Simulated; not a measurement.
Results of a calculation; reference values are marked as such.
Excited configurations of Rf IV: one electron is placed in a higher orbital outside [Rn] 5f14. The ground configuration is [Rn] 5f14 7s1. Level of theory: scalar-relativistic Kohn-Sham, r2SCAN, spin-unpolarised, spherical densities, finite nucleus; meta-GGA in the generalised Kohn-Sham scheme; Fermi nuclear charge, rms radius 5.95 fm (estimated from 0.836 A^(1/3) + 0.57 fm) (a radial shooting solver on a logarithmic mesh with Libxc functionals). Excitation = E - E(ground); binding = E(ion) - E, where the ion is the core of charge +4; n* = 4/sqrt(2 binding) in atomic units, and the quantum defect is n - n*.

\begin{tabular}{lrrrrr}
outer orbital & excitation (eV) & binding (eV) & n* & quantum defect & eigenvalue (eV) \\ \hline
6d & 1.009 & 30.144 & 2.687 & 3.313 & -25.108 \\
6f & 17.741 & 13.412 & 4.029 & 1.971 & -11.312 \\
7p & 8.531 & 22.622 & 3.102 & 3.898 & -19.981 \\
7d & 16.163 & 14.991 & 3.811 & 3.189 & -13.071 \\
7f & 22.405 & 8.748 & 4.989 & 2.011 & -7.593 \\
\end{tabular}

The Delta-SCF ionisation energy is 31.153 eV (NIST Atomic Spectra Database: 31.87 eV, theoretical). Self-interaction in the functional shifts the binding energies and quantum defects, so they are the method's values and not measured ones. Spin polarisation and multiplet splitting are left out, so open shells lie too high by an amount that depends on their filling.

Beside tabulated values, note that spin-unpolarised runs miss the spin-polarisation part of the exchange energy of open shells, and scalar-relativistic runs lack spin-orbit coupling.

Run times: 7 timed runs behind this took 0.14 to 0.17 s of wall time each (median 0.16 s), on one thread (processor not recorded).
